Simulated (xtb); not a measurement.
Harmonic IR lines of one isomer of C$_{5}$H$_{8}$Si, unscaled. Nearly coincident lines are merged into one, and weak lines are left out. Calculation: GFN2-xTB (xtb).

| wavenumber (cm⁻¹) | relative intensity |
|---|---|
| 502 | 14 |
| 604 | 14 |
| 676 | 3.4 |
| 741 | 8.6 |
| 764 | 33 |
| 814 | 11 |
| 1562 | 3.9 |
| 2242 | 100 |
| 2990 | 4.7 |
| 3004 | 5.0 |
| 3011 | 4.7 |
| 3043 | 5.4 |
| 3054 | 15 |
| 3097 | 8.1 |

Task: Which structure gives these lines?
A) `C[SiH]1C=CC=C1`
B) `CC1=C[SiH2]C=C1`
C) `CC1=CC=C[SiH2]1`

Result: C, `CC1=CC=C[SiH2]1`
